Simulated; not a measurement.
CH8O2Si2 can be A, `C[SiH](O)O[SiH3]`, or B, `CO[SiH2]O[SiH3]`.

Computed with an electronic-structure code on PBE0-D4/def2-TZVP structures; ΔE is electronic, products minus reactants. CCSD(T)/CBS is the MP2 limit (def2-TZVPP, def2-QZVPP) plus CCSD(T) − MP2 in def2-TZVPP, frozen cores. Functionals use def2-TZVPP. B3LYP here is the variant with VWN-RPA as its local correlation; programs differ in this. Each species was taken in one conformer, which may not be the lowest.

Problem. Which is lower in electronic energy at CCSD(T)/CBS, and by how much? (Best estimate.)

Solution. The calculation gave: A, by 107.6 kJ/mol.

Problem. Give E(B) − E(A) in kJ/mol with MP2/def2-TZVPP, BLYP-D4, PBE-D4, CCSD(T)/def2-SVP, PBE0-D4, LDA (SPW92), B3LYP. (Estimate.)

Solution. The calculation gave: MP2/def2-TZVPP 110.5, BLYP-D4 97.3, PBE-D4 105.1, CCSD(T)/def2-SVP 86.0, PBE0-D4 106.9, LDA (SPW92) 108.1, B3LYP 99.2. None reverses the order clearly.

Problem. Does the order hold for the free energy at 298.15 K (harmonic terms from PBE0-D4)? (Best estimate.)

Solution. Computed: Yes: G(B) − G(A) = +106.0 kJ/mol, for one conformer each. Modes under 60 cm⁻¹, often nearly free rotors, make the harmonic entropy too high.

Largest T1 diagnostic: 0.011.

In def2-TZVPP, CCSD(T) changes the Hartree–Fock value by +13.5 kJ/mol (the triples alone add +1.0 kJ/mol) and MP2 changes it by +19.5 kJ/mol. Leaving LDA and LC-ωPBE aside and taking each functional with its dispersion term where it has one, the values, not all of them listed here, spread over 12.5 kJ/mol, from BLYP-D4 to r2SCAN0-D4. LDA lies +3.1 kJ/mol from PBE without D4.

Wall times of runs on species here (13 atoms): BLYP-D4/def2-TZVPP single point (2 runs), 2.4 to 2.6 s each; LC-wPBE/def2-TZVPP single point, 3.5 s; r2SCAN0-D4/def2-TZVPP single point (2 runs), 7.5 s each; CCSD(T)/def2-SVP single point (2 runs), 8 to 8.5 s each; PBE0-D4/def2-TZVP relaxation (2 runs), 49 s to 2.4 min each; CCSD(T)/def2-TZVPP single point (2 runs), 4.8 to 5 min each. They ran on 4 threads of Arm Neoverse V1. The hosts were shared, so the times are rough. The program was a development build.
